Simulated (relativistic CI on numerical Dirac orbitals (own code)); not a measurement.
# What each ingredient does to the levels of Ac LXXIX

Base calculation: Dirac-Coulomb-Breit CI, separate exchange-only KLI orbitals for each configuration, model QED, unscaled Slater integrals.

Configurations in the expansion (outside the closed core [Ne]): 3s, 3p, 3d, 4s, 4p, 4d, 4f, 5s, 5p, 5d, 5f, 5g, 6s, 6p, 6d, 7s, 7p. Levels of other configurations are missing.

Variants: (1) QED terms removed. Shifts of the energy above 3s 2S_1/2, in eV, for the lowest level and the first level of each name with at least 55 % of one term (blank where a level changes its place among those of its configuration and J or its character, or is not in the variant):

| Level | Base | Δ(1) |
| --- | --- | --- |
| 3s 2S_1/2 | 0.00 | 0.00 |
| 3p 2P°_1/2 | 216.44 | +9.28 |
| 3p 2P°_3/2 | 1129.64 | +8.86 |
| 3d 2D_3/2 | 1364.19 | +11.03 |
| 3d 2D_5/2 | 1561.99 | +10.57 |
| 4s 2S_1/2 | 5139.23 | +6.43 |
| 4p 2P°_1/2 | 5227.92 | +10.20 |
| 4p 2P°_3/2 | 5601.96 | +10.00 |
| 4d 2D_3/2 | 5690.80 | +10.86 |
| 4d 2D_5/2 | 5776.23 | +10.67 |
| 4f 2F°_5/2 | 5820.87 | +10.87 |
| 4f 2F°_7/2 | 5858.68 | +10.77 |
| 5s 2S_1/2 | 7414.40 | +8.63 |
| 5p 2P°_1/2 | 7458.64 | +10.50 |

At this charge energies of transitions that change n are usually good to better than 1 %, and those within a shell (Δn = 0) to a few per cent.

Ionisation energy from the two ground configurations alone: base 11197.9 eV; QED terms removed 11208.7 eV. The NIST ASD value (theoretical) is 11200 eV.

Cost: of two timed runs behind this, the shorter took 0.27 s of wall time and the longer 0.74 s, on one thread (processor not recorded).
